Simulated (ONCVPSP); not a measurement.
**Logarithmic derivatives: La, ONCV**

- Element: lanthanum (La)
- Generator: ONCVPSP 4.0.1
- Type: optimised norm-conserving Vanderbilt (ONCV)
- Functional: PBE
- Relativity: scalar-relativistic
- Frozen core: [Kr] 4d10
- Valence charge: 11
- Reference configuration: 5s2 5p6 5d1 6s2
- Partial waves: 5s+6s: rc 2.55 bohr, ncon 4, nbas 7, qcut 5.7 1/bohr, 2 projectors; 5p: rc 2.50 bohr, ncon 3, nbas 7, qcut 6.5 1/bohr, 2 projectors, debl 3.6 Ha; 5d: rc 4.00 bohr, ncon 4, nbas 9, qcut 3.4 1/bohr, 1 projector; f scattering state at 0.14 Ha: rc 3.45 bohr, ncon 3, nbas 8, qcut 3.5 1/bohr, 2 projectors, debl 0.4 Ha
- Local potential: polynomial inside 1.65 bohr (lpopt 5, dvloc0 0 Ha)
- Core correction: Teter function fitted to the true core (icmod 2), fcfact 0.25

In the f channel the program set the typed energies aside and used -0.160, 0.240 Ha.

The phase is arctan(r·R′/R) of the radial function R(r), unwrapped; energies in Ha, scanned from -3 to 5 Ha. A pole is an energy at which the radial function vanishes at the test radius. The pseudo phase is shifted by a multiple of π to meet the all-electron one at the reference energy, and phase errors are pseudo minus all-electron; the curves can meet again beyond the range given. Levels narrower than the energy grid can be missing from the lists of poles.

| channel | radius (bohr) | reference energy (Ha) | poles, all-electron | poles, pseudo | unbroken range about the reference energy with phases within 0.05 rad | phase error 1 Ha above the reference energy (rad) |
| --- | --- | --- | --- | --- | --- | --- |
| s | 2.58 | -0.14 | -1.26, 2.69 | -1.26, 2.03, 2.79 | below 2.0 | -0.003 |
| p | 2.54 | -0.82 | -0.47, 3.69 | -0.47, 3.68 | the whole range | -0.001 |
| d | 4.07 | -0.11 | 0.00, 1.33, 3.48 | 0.00, 1.52, 3.48, 4.93 | below 0.3 | +0.051 |
| f | 3.50 | -0.16 | -0.14, 1.16, 3.22 | -0.14, 1.18, 4.28 | below 1.5 | -0.006 |

Note: no bound ghost flagged; GHOST(+) flagged for s at 57.0 eV.

Phases in the d channel:

```
E (Ha)  all-electron   pseudo
 -2.98         1.457    1.457
 -2.54         1.446    1.446
 -2.10         1.432    1.432
 -1.66         1.411    1.411
 -1.22         1.377    1.377
 -0.78         1.307    1.307
 -0.34         0.965    0.968
  0.10        -1.727   -1.720
  0.54        -3.796   -3.524
  0.98        -4.596   -4.553
  1.42        -4.736   -4.692
  1.86        -4.893   -4.782
  2.30        -7.025   -4.959
  2.74        -7.726   -7.348
  3.18        -7.818   -7.769
  3.62        -7.870   -7.904
  4.06        -7.932  -10.780
  4.50        -8.117  -10.950
  4.94       -10.619  -10.996
```

The ONCVPSP run behind this took 4.8 s on one thread (processor not recorded).
